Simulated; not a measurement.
Reading a saddle point

A first-order saddle point of SiH2Cl3F, closed shell, PBE0-D4/def2-TZVP, with one imaginary mode of 1088i cm⁻¹:

```
7
angstrom
Si -0.2483 -0.2265 -0.0605
F 0.1675 1.3294 0.9272
Cl 0.1393 -1.7654 -1.3919
Cl -0.6300 -1.2434 1.6495
Cl -1.7904 0.7262 -0.9649
H 1.0544 0.9440 0.2432
H 1.3075 0.2356 -0.4028
```

Program: an electronic-structure code. Basis: def2-TZVPP and def2-QZVPP. Cores are frozen in the correlated methods. Extrapolation: Hartree–Fock as exp(−7.88 √X), correlation as X^−2.97.

(1) Which contacts change along the imaginary mode, and what lies on either side? (Judge from chemistry; the calculation decides.)

(2) Which side is lower, and how far does the saddle lie above each? (Judge from chemistry; the value comes from the calculation.)

No T1 diagnostic of these runs exceeds 0.011.

## Answers

(1) Computed: The step is SiCl₃F ([F][Si]([Cl])([Cl])[Cl]) + H₂ → SiHCl₃ ([Cl][SiH]([Cl])[Cl]) + HF, with the molecules in contact on both sides. Shortening one way: Si1–H7, F2–H6; lengthening the same way: Si1–F2, H6–H7.
```tsv
pair	one side (Å)	saddle (Å)	other side (Å)
Si1–H7	4.45	1.66	1.47
F2–H6	2.78	1.18	0.93
Si1–F2	1.58	1.89	3.43
H6–H7	0.75	0.99	3.00
```

(2) The calculation gives: The side with Si1–F2, H6–H7 short is lower by 108.9 kJ/mol; the saddle lies 274.6 kJ/mol above it and 165.6 kJ/mol above the other (CCSD(T) at an estimated basis limit (MP2 extrapolated from triple and quadruple zeta, plus CCSD(T) − MP2 in triple zeta); electronic energies).

Labels in which every atom is bracketed show which atoms are joined, not bond orders.

For scale, one of the runs: CCSD(T)/def2-TZVPP, 227 basis functions, launched by `dft run in.yaml --threads 4 --pin off --events-out ev --progress --plain --max-ram 9574MiB`. Hardware: 4 CPU threads of a Oxide Virtual Turin-like, shared host. Wall time 81 s; peak host memory 3.5 GiB.
